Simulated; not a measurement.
The californium ion Cf42+, configuration [Kr] 4d10 4f10. All-electron calculation, scalar-relativistic Kohn-Sham, exchange-only LDA, spin-polarised, spherical densities, point nucleus; open shells are filled with parallel spins first (spin-orbit coupling, left out, can overturn this in heavy ions). Program: a radial shooting solver on a logarithmic mesh with Libxc functionals.

Unscreened Slater integrals over Kohn-Sham orbitals (hartree). They are taken over the spin-up orbitals.

\begin{tabular}{lr}
integral & value \\ \hline
F0(4f,4f) & 3.1187 \\
F2(4f,4f) & 1.6560 \\
F4(4f,4f) & 1.0817 \\
F6(4f,4f) & 0.79172 \\
F0(4f,4d) & 2.9822 \\
F2(4f,4d) & 1.4866 \\
F4(4f,4d) & 0.96526 \\
G1(4f,4d) & 1.5443 \\
G3(4f,4d) & 1.0587 \\
G5(4f,4d) & 0.77579 \\
F0(4f,4p) & 3.0059 \\
F2(4f,4p) & 1.5199 \\
G2(4f,4p) & 1.2243 \\
G4(4f,4p) & 0.89317 \\
F0(4d,4d) & 2.9101 \\
F2(4d,4d) & 1.4834 \\
F4(4d,4d) & 1.0071 \\
F0(4d,4p) & 2.9283 \\
F2(4d,4p) & 1.5009 \\
G1(4d,4p) & 1.8799 \\
G3(4d,4p) & 1.1980 \\
F0(4p,4p) & 2.9543 \\
F2(4p,4p) & 1.5377 \\
\end{tabular}

Derived for the open shells (J is the average intra-shell exchange parameter used in DFT+U). 4f: F4/F2 = 0.653, F6/F2 = 0.478, J = (286 F2 + 195 F4 + 250 F6)/6435 = 0.1371 hartree.

The calculation behind this took 0.24 s (wall time) on one thread (processor not recorded).
